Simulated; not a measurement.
Consider the formal exchange of groups at a C–O bond: `C[O][V](=[O])([OH])[F]` + `O=C=N[SiH2]Cl` → `C[SiH](Cl)N=C=O` + `[O]=[V]([OH])([OH])[F]`.

Calculated with an electronic-structure code (gas phase, PBE0-D4/def2-TZVP geometries, no zero-point term in ΔE). CCSD(T)/CBS is the MP2 limit (def2-TZVPP, def2-QZVPP) plus CCSD(T) − MP2 in def2-TZVPP, frozen cores. This one scheme is used for every species. Functionals use def2-TZVPP. B3LYP here is the variant with VWN-RPA as its local correlation; programs differ in this. HSE06 is defined as in plane-wave codes. For V outer-core shells are correlated without core-valence functions, which leaves a few kJ/mol of doubt a bond. Scalar relativity is left out up to krypton. One conformer a species, not always the lowest.

```
             level  ΔE (kcal/mol)  difference from CCSD(T)/CBS
       LDA (SPW92)          -22.4                          0.3
         revPBE-D4          -22.4                          0.3
           BLYP-D4          -20.5                          2.2
            B97M-V          -23.2                         -0.5
           PBE0-D4          -23.2                         -0.5
          B3LYP-D4          -21.3                          1.4
        r2SCANh-D4          -23.3                         -0.6
        r2SCAN0-D4          -23.7                         -1.0
          BHLYP-D4          -21.8                          0.9
      CAM-B3LYP-D4          -21.5                          1.2
           ωB97X-V          -22.2                          0.5
           ωB97M-V          -23.7                         -1.0
            B2PLYP          -20.9                          1.8
          PBE-QIDH          -22.9                         -0.2
               PBE          -21.8                          0.9
            revPBE          -21.5                          1.2
              BLYP          -19.5                          3.2
            r2SCAN          -22.9                         -0.2
              PBE0          -22.8                         -0.1
             B3LYP          -20.5                          2.2
           r2SCANh          -23.2                         -0.5
           r2SCAN0          -23.5                         -0.8
             HSE06          -22.7                          0.0
             BHLYP          -21.2                          1.5
         CAM-B3LYP          -21.1                          1.6
           LC-ωPBE          -23.6                         -0.9
RPA@PBE/def2-TZVPP          -20.1                          2.6
       HF/def2-SVP          -16.5                          6.2
      MP2/def2-SVP          -17.5                          5.2
     CCSD/def2-SVP          -17.1                          5.6
  CCSD(T)/def2-SVP          -16.3                          6.4
     HF/def2-TZVPP          -20.2                          2.5
    MP2/def2-TZVPP          -22.6                          0.1
   CCSD/def2-TZVPP          -22.4                          0.3
     HF/def2-QZVPP          -20.1                          2.6
    MP2/def2-QZVPP          -22.9                         -0.2
SCS-MP2/def2-QZVPP          -21.5                          1.2
      HF/CBS(def2)          -20.1                          2.6
     MP2/CBS(def2)          -23.3                         -0.6
    CCSD/CBS(def2)          -23.2                         -0.5
       CCSD(T)/CBS          -22.7                            0
```

Largest T1 diagnostic among the species: 0.032, so the coupled-cluster value is less sure than usual.

In def2-TZVPP, CCSD(T) changes the Hartree–Fock value by −1.8 kcal/mol (the triples alone add +0.4 kcal/mol) and MP2 changes it by −2.4 kcal/mol. The D4 term adds −0.8 kcal/mol with B3LYP and −0.4 kcal/mol with PBE0; it sums over pairs of atoms, weighted by their polarisabilities, and B3LYP, whose exchange is more repulsive, gets the larger term. Leaving LDA and LC-ωPBE aside and taking each functional with its dispersion term where it has one, the values spread over 3.3 kcal/mol, from ωB97M-V to BLYP-D4.

CCSD(T)/CBS has its own doubt, a few kJ/mol and more with outer-core shells, so smaller differences from it don't rank the levels.

Wall-clock times of runs on species here (7 to 10 atoms): revPBE-D4/def2-TZVPP single point (4 runs), 1.8 to 3.6 s each on 2 to 4 threads, plus one NVIDIA H100 GPU for one of the runs; LC-wPBE/def2-TZVPP single point (2 runs), 3.6 to 4.5 s each on 2 threads, plus one NVIDIA H100 GPU for one of the runs; r2SCANh-D4/def2-TZVPP single point (4 runs), 4.6 to 6.5 s each on 2 to 4 threads, plus one NVIDIA H100 GPU for one of the runs; wB97X-V/def2-TZVPP single point (4 runs), 4.2 to 11 s each on 2 to 4 threads, plus one NVIDIA H100 GPU for one of the runs; MP2/def2-QZVPP single point (3 runs), 7.5 to 24 s each on 2 to 4 threads, plus one NVIDIA H100 GPU for one of the runs; PBE0-D4/def2-TZVP vibrational analysis (4 runs), 84 s to 3 min each on 2 to 4 threads, plus one NVIDIA H100 GPU for one of the runs. The processor was AMD EPYC 7R13 (where recorded). Some hosts and some GPUs were shared, so the times are rough. The program was a development build.
